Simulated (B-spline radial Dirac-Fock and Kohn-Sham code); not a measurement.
Calculated with a B-spline atomic structure program, using Dirac-Fock ΔSCF + Breit + QED. Free atoms and ions in their tabulated ground configurations, energies from the vacuum level.

Q: Order these levels by binding energy, lowest first.
A. Es⁺ 5p1/2
B. Sb⁷⁺ 4p1/2
C. Ac⁶⁺ 4f5/2
D. Lr⁺ 5p1/2
E. Lr⁴⁺ 5d5/2
F. Fe⁷⁺ 3s

A: E (213.6 eV), B (226.8 eV), F (248.7 eV), A (369.0 eV), C (391.0 eV), D (442.9 eV).
